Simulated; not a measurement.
Input (wB97X/def2-TZVPD):

Input:
```yaml
crystal:
  periodic: [false, false, false]
  atoms:
    - {symbol: W, position_ang: [-0.00000000, -0.00000000, -0.41228365]}
    - {symbol: O, position_ang: [0.00000000, 0.00000000, 2.67972583]}
    - {symbol: C, position_ang: [0.00000000, 0.00000000, 1.51186396]}
basis:
  gaussian:
    orbitals: def2-TZVPD
hamiltonian:
  xc: {name: wB97X}
total_charge: -1
magnetization: {spin_polarized: true, initial_magnetization: 3}
```

Output:

```
Functional definition: wB97X
integrals: 0.05 GiB planned
744 factors; their error is unknown
integrals: 0.09 GiB planned
180 factors; integrals over basis functions are off by at most 6.0e-5 eV
mean field: 0.62 GiB planned
mean field evaluation 1: about -4905.5943 eV, gradient 1.5e1 eV
mean field evaluation 2: about -4904.4295 eV, gradient 2.5e1 eV
mean field evaluation 4: about -4907.1964 eV, gradient 1.1e0 eV
mean field evaluation 8: about -4907.2953 eV, gradient 3.3e-1 eV
mean field evaluation 16: about -4907.3286 eV, gradient 1.5e-2 eV
mean field evaluation 32: about -4907.3286 eV, gradient 1.3e-4 eV
mean field -4907.32859967 eV, -180.3409997310 hartree, gradient 3.7e-5 eV, S^2 3.944098; 5 other end points of the search recorded, 0 dependent functions left out
reference -4907.32856713 eV, -180.3409985354 hartree; 16, 13 occupied and 104, 107 virtual orbitals, 744 factors
Total energy: -4907.32856713 eV, -180.3409985354 hartree
```

This state (charge -1, quartet) is run at the relaxed geometry of the species with charge 0 and multiplicity 5.

The determinant is spin-contaminated: <S^2> is 3.94 against 3.75 for a pure state.
